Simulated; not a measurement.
`CB(F)BC=N` + HBr → `N=CBr` + `BB(C)F`  (substitution at a C–B bond)

Program: an electronic-structure code. Geometries: PBE0-D4/def2-TZVP. ΔE: electronic, gas phase. CCSD(T)/CBS adds triple-zeta CCSD(T) − MP2 to the extrapolated MP2 energy (def2 sets, frozen cores). For Br outer-core shells are correlated without core-valence functions, which leaves a few kJ/mol of doubt a bond. Scalar relativity is left out up to krypton. One conformer a species, not always the lowest.

| species | SCS-MP2/def2-TZVPP energy (Eh) |
| --- | --- |
| `CB(F)BC=N` | -283.57903 |
| HBr | -2573.27456 |
| `N=CBr` | -2666.52429 |
| `BB(C)F` | -190.31572 |

Question: Work out ΔE.

Answer: ΔE = (-2666.52429) + (-190.31572) − (-283.57903) − (-2573.27456) = 0.01358 Eh = +8.5 kcal/mol. CCSD(T)/CBS gives +10.2 kcal/mol.

Largest T1 diagnostic among the species: 0.015.

Wall times of runs on species here: PBE0-D4/def2-TZVP vibrational analysis (3 runs), 3.5 to 75 s each. They ran on 2 threads of various AMD EPYC and Arm Neoverse processors. Shared hosts; development build.
